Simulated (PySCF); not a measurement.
Bi(Br)2(Me) (CH3BiBr2), SMILES [Bi]([Br])([CH3])[Br].

Geometry optimised at PBE-D3(BJ)/def2-SVP. The structure was generated by enumeration; whether it is a known compound was not checked. The def2 effective core potentials stand for the cores of Bi; spin–orbit coupling is left out.

Two levels are set side by side: PBE/def2-TZVP (PySCF) and PBE0/def2-TZVP (PySCF). Same geometry, gas phase. Differences are taken from unrounded values.

```tsv
quantity	PBE0
orbital gap (eV)	5.16
highest occupied level (eV)	-7.57
lowest empty level (eV)	-2.41
dipole moment (D)	3.95
mean polarisability (bohr³)	101.3
```

**Question.** What does PBE give, and how far is it from PBE0? (An estimate is asked for; the answer gives what the named calculation found.)

**Answer.** 
```json
[
 {"quantity": "orbital gap (eV)", "PBE": "3.36", "PBE minus PBE0": "-1.79"},
 {"quantity": "highest occupied level (eV)", "PBE": "-6.46", "PBE minus PBE0": "1.11"},
 {"quantity": "lowest empty level (eV)", "PBE": "-3.09", "PBE minus PBE0": "-0.68"},
 {"quantity": "dipole moment (D)", "PBE": "3.70", "PBE minus PBE0": "-0.25"},
 {"quantity": "mean polarisability (bohr³)", "PBE": "103.5", "PBE minus PBE0": "2.3"}
]
```

PBE's occupied levels lie high since its potential decays too fast outside the molecule; exact exchange lowers them and widens the gap. Differences between two approximate levels are no errors against the true value.

Rough cost on one machine, each run with all the roots and properties that it gave: PBE0 against PBE within a factor of 2.
